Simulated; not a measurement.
Nudged elastic band run: CaCu₁₂

Input:

```yaml
crystal:
  lattice:
    - [5.105311, 0.0, 0.0]
    - [2.552655, 4.421329, 0.0]
    - [0.0, 0.0, 17.168469]
  atoms:
    - { symbol: Cu, position: [0.1666667, 0.1666667, 0.0582463] }
    - { symbol: Cu, position: [0.6666667, 0.1666667, 0.0582463] }
    - { symbol: Cu, position: [0.1666667, 0.6666667, 0.0582463] }
    - { symbol: Cu, position: [0.6666667, 0.6666667, 0.0582463] }
    - { symbol: Cu, position: [-0.16919242, 0.33643414, 0.17637869] }
    - { symbol: Cu, position: [0.33274264, 0.33618862, 0.17660468] }
    - { symbol: Cu, position: [-0.1652267, 0.82956878, 0.17323134] }
    - { symbol: Cu, position: [0.33469589, 0.83070519, 0.17484759] }
    - { symbol: Cu, position: [-0.00470489, -0.00399422, 0.28800094] }
    - { symbol: Cu, position: [0.50802125, -0.00407842, 0.28882716] }
    - { symbol: Cu, position: [0.0017022, 0.49640911, 0.2975591] }
    - { symbol: Cu, position: [0.50035323, 0.49937849, 0.29992249] }
    - { symbol: Ca, position: [0.23346095, 0.01816606, 0.42399511] }
basis:
  ecutwfc: 420.0
kpoints:
  mp_grid: { grid: [4, 4, 1] }
hamiltonian:
  xc: pbesol
scf:
  occupations: { method: gaussian, width: 0.05 }
  lower_state_search: "off"
neb:
  images: 7
  f_tol: 0.03
  initial_path: idpp
  max_iterations: 35
  spring: { min: 2.0, max: 10.0 }
  constraints: [{ sites: [0, 1, 2, 3] }]
  final_atoms:
    - { symbol: Cu, position: [0.1666667, 0.1666667, 0.0582463] }
    - { symbol: Cu, position: [0.6666667, 0.1666667, 0.0582463] }
    - { symbol: Cu, position: [0.1666667, 0.6666667, 0.0582463] }
    - { symbol: Cu, position: [0.6666667, 0.6666667, 0.0582463] }
    - { symbol: Cu, position: [-0.16725736, 0.33618862, 0.17660468] }
    - { symbol: Cu, position: [0.33080758, 0.33643414, 0.17637869] }
    - { symbol: Cu, position: [-0.16530411, 0.83070519, 0.17484759] }
    - { symbol: Cu, position: [0.3347733, 0.82956878, 0.17323134] }
    - { symbol: Cu, position: [0.00802125, -0.00407842, 0.28882716] }
    - { symbol: Cu, position: [0.49529511, -0.00399422, 0.28800094] }
    - { symbol: Cu, position: [0.00035323, 0.49937849, 0.29992249] }
    - { symbol: Cu, position: [0.5017022, 0.49640911, 0.2975591] }
    - { symbol: Ca, position: [0.73346095, 0.01816606, 0.42399511] }
  order_check: true
```

Command:

```bash
$ dft run input.yaml --threads 4 --pin off --max-ram 10240MiB --backend cpu --events-out ev --progress --plain --runs-dir out
```

Output, in part (warnings, iteration lines):

```
NEB end point (image 0): max|allowed force component| = 1.466e-2 eV/Å (the criterion of neb.relax_end_points is 1.000e-2)
NEB end point (image 8): max|allowed force component| = 1.466e-2 eV/Å (the criterion of neb.relax_end_points is 1.000e-2)
NEB iter   1: max|band force component| = 9.503e-1 eV/Å  barrier→ = 0.1618 eV  barrier← = 0.1618 eV  Δτ_max = 0.1565 Å  (175 SCF iters)
NEB iter   2: max|band force component| = 4.783e-1 eV/Å  barrier→ = 0.0905 eV  barrier← = 0.0905 eV  CI = image 4  Δτ_max = 0.2000 Å  (104 SCF iters)
NEB iter   3: max|band force component| = 3.918e-1 eV/Å  barrier→ = 0.0340 eV  barrier← = 0.0340 eV  CI = image 4  Δτ_max = 0.0537 Å  (101 SCF iters)
NEB iter   4: max|band force component| = 5.952e-2 eV/Å  barrier→ = 0.0255 eV  barrier← = 0.0255 eV  CI = image 4  Δτ_max = 0.0567 Å  (93 SCF iters)
NEB iter   5: max|band force component| = 3.698e-2 eV/Å  barrier→ = 0.0232 eV  barrier← = 0.0232 eV  CI = image 4  Δτ_max = 0.1841 Å  (87 SCF iters)
NEB iter   6: max|band force component| = 6.750e-2 eV/Å  barrier→ = 0.0197 eV  barrier← = 0.0197 eV  CI = image 4  Δτ_max = 0.0922 Å  (93 SCF iters)
NEB iter   7: max|band force component| = 6.306e-2 eV/Å  barrier→ = 0.0167 eV  barrier← = 0.0167 eV  CI = image 4  Δτ_max = 0.1842 Å  (90 SCF iters)
NEB iter   8: max|band force component| = 2.410e-1 eV/Å  barrier→ = 0.0104 eV  barrier← = 0.0104 eV  CI = image 4  Δτ_max = 0.0923 Å  (94 SCF iters)
[... lines left out ...]
NEB iter  35: max|band force component| = 5.019e0 eV/Å  barrier→ = 0.0013 eV  barrier← = 0.0013 eV  CI = image 6  Δτ_max = 0.2000 Å  (71 SCF iters)
Error: NEB band did not converge after 35 iterations: max|band force component| = 5.02e0 eV/Å (threshold 3.0e-2); raise `neb.max_iterations` in a new run, which can start from the last band evaluated (`neb.initial_path`, with `crystal.atoms` and `neb.final_atoms` set to its first and last images), …
```

The run ended unconverged. The band didn't meet its force threshold, so its energies are provisional: the largest band force was still 5.02 eV/Å, and over the last iterations the top stayed at 0.00 eV. Limits of this set-up: coarse k mesh, thin slab, slab without dipole correction, a typed lattice constant that wasn't relaxed here.

Final band:

```csv
image,path coordinate (Å),energy (eV)
0,0.00,0.000
1,1.15,0.000
2,1.37,0.000
3,1.52,0.000
4,1.82,-0.002
5,2.55,-0.001
6,3.22,0.001
7,3.90,-0.001
8,4.57,0.000
```

Time of the run: 38 min on 4 threads of Intel(R) Xeon(R) Platinum 8559C (Emerald Rapids) (shared host), peak memory 3.1 GiB.
